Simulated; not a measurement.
Reactions of AlClH3N, SMILES `[NH2][AlH][Cl]`.

Calculated with an electronic-structure code (gas phase, PBE0-D4/def2-TZVP geometries, no zero-point term in ΔE). CCSD(T)/CBS adds triple-zeta CCSD(T) − MP2 to the extrapolated MP2 energy (def2 sets, frozen cores). This one scheme is used for every species. DFT in def2-TZVPP. For Ge, Se outer-core shells are correlated without core-valence functions, which leaves a few kJ/mol of doubt a bond. Scalar relativity is left out up to krypton. Each species was taken in one conformer, which may not be the lowest. Close contacts that the SMILES don't draw, and that count in the energies: Cl···Al 2.51 Å in `F[SiH]([AlH2])[AlH][Cl]`.

```
                                                                             reaction  r2SCAN-D4 (eV)
                                   `[NH2][AlH][Cl]` + CH₃NH₂ → `C[NH][AlH][Cl]` + NH₃           -0.01
`[NH2][AlH][Cl]` + `F[SiH]([AlH2])[GeH3]` → `F[SiH]([AlH2])[AlH][Cl]` + `[NH2][GeH3]`            1.01
              `[NH2][AlH][Cl]` + `CC(=O)O[SiH3]` → `[NH2][AlH][C](=O)O[SiH3]` + `CCl`            2.38
                                    `[NH2][AlH][Cl]` + H₂Se → `[NH2][AlH][SeH]` + HCl            0.50
```

(1) Give the CCSD(T)/CBS values in the same order. (Estimate.)

Largest T1 diagnostic: 0.016, for `[NH2][AlH][C](=O)O[SiH3]`.

## Answers

(1) The calculation gave: -0.01, 1.03, 2.33, 0.47 eV.

Wall-clock times of runs on species here (2 to 12 atoms): PBE0-D4/def2-TZVPP single point (13 runs), 0.2 to 6.5 s each; PBE0-D4/def2-TZVP vibrational analysis (12 runs), 1.5 s to 4.2 min each. They ran on 2 to 4 threads of various AMD EPYC, Arm Neoverse and Intel Xeon processors (where recorded). Some hosts were shared, so the times are rough. The program was a development build.
